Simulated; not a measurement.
Reactions of `CS[SiH](N)[SiH3]`.

Gas-phase electronic energies from the program, PBE0-D4/def2-TZVP geometries. CBS: MP2 limit from def2 TZ/QZ plus the TZ coupled-cluster correction, frozen cores. This one scheme is used for every species, atoms too. Open shells (•) are unrestricted, without spin–orbit coupling. Spin–orbit coupling would lower the free atoms: a little for C, S, Si. Elements past krypton have def2 core potentials. Bonds to Sn are less sure, by a few kJ/mol each and by 10 to 20 or more in all where they break to atoms, as the def2 sets lack core-valence functions. Each species was taken in one conformer, which may not be the lowest.

(1) Order these by ΔE at CCSD(T)/CBS, lowest first. (An estimate is asked.)
A. `CS[SiH](N)[SiH3]` + `C=N` → `C=N[SiH](N)[SiH3]` + CH₃SH
B. `CS[SiH](N)[SiH3]` → C• + 9 H• + N• + S• + 2 Si•
C. `CS[SiH](N)[SiH3]` + ethane → `CC[SiH](N)[SiH3]` + CH₃SH
D. `CS[SiH](N)[SiH3]` + H–F → `CS[SiH](N)F` + SiH₄
E. `CS[SiH](N)[SiH3]` + `[SH][Sn][Cl]` → `C[S][Sn][Cl]` + `N[SiH]([SiH3])S`
F. `CS[SiH](N)[SiH3]` → `N[SiH3]` + `CS[SiH]`
G. `CS[SiH](N)[SiH3]` + CH₃NH₂ → `CN[SiH](N)[SiH3]` + CH₃SH
H. `CS[SiH](N)[SiH3]` + HCl → `N[SiH]([SiH3])Cl` + CH₃SH

Largest T1 diagnostic: 0.016, for `CS[SiH]`.

Answers

(1) D (-155.2 kJ/mol), H (-41.4 kJ/mol), E (+3.2 kJ/mol), G (+11.6 kJ/mol), A (+25.2 kJ/mol), C (+78.4 kJ/mol), F (+168.8 kJ/mol), B (+4632.5 kJ/mol).

Wall-clock times of runs on species here: PBE0-D4/def2-TZVP relaxation (18 runs), 0.65 to 60 s each. They ran on 2 to 4 threads of various AMD EPYC, Arm Neoverse and Intel Xeon processors (where recorded), plus one NVIDIA H100 GPU for 3 of the runs. Some shared hosts and GPUs; development build.
